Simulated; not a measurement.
Start from `CCOB(C)Cl` and change one atom or group to get `CCOB(F)Cl`.

PBE0-D4/def2-TZVP geometries, multiplicity 1. Each molecule was computed in one conformer, which needn't be the lowest.

| property | `CCOB(C)Cl` |
| --- | --- |
| LUMO energy (PBE/def2-TZVPP) / eV | -0.72 |
| LUMO energy (PBE0/def2-TZVPP) / eV | 0.29 |
| HOMO–LUMO gap (PBE0/def2-TZVPP) / eV | 8.93 |
| size of the dipole moment (ωB97M-V/def2-TZVPP) / D | 1.34 |
| HOMO energy (ωB97M-V/def2-TZVPP) / eV | -10.93 |
| HOMO–LUMO gap (B3LYP/def2-TZVPP) / eV | 8.45 |

Problem. What does the change do to each property? (An estimate is asked.)

Solution. The program gave:
```csv
property,`CCOB(F)Cl`,shift
LUMO energy (PBE/def2-TZVPP) / eV,-0.45,0.27
LUMO energy (PBE0/def2-TZVPP) / eV,0.59,0.30
HOMO–LUMO gap (PBE0/def2-TZVPP) / eV,9.79,0.86
size of the dipole moment (ωB97M-V/def2-TZVPP) / D,2.56,1.22
HOMO energy (ωB97M-V/def2-TZVPP) / eV,-11.52,-0.59
HOMO–LUMO gap (B3LYP/def2-TZVPP) / eV,9.27,0.82
```

With PBE0 the HOMO falls by 0.56 eV and the LUMO rises by 0.30 eV, so the gap widens by about 0.86 eV. PBE moves the HOMO by -0.47 eV and ωB97M-V by -0.59 eV. Dipoles are sizes alone; their direction can turn.

B3LYP here is the variant with VWN-RPA as its local correlation; programs differ in this.

Positive LUMOs are unbound, so they and the gaps depend on the basis.

Wall-clock times of runs on species here (11 to 14 atoms): PBE0-D4/def2-TZVPP single point (2 runs), 2.8 to 3.7 s each on 2 to 4 threads, plus one NVIDIA H100 GPU for one of the runs; PBE0-D4/def2-TZVP vibrational analysis, 2.6 min on 4 threads. They ran on AMD EPYC 7B13 or AMD EPYC 7R13. The hosts and some GPUs were shared, and the program was a development build.
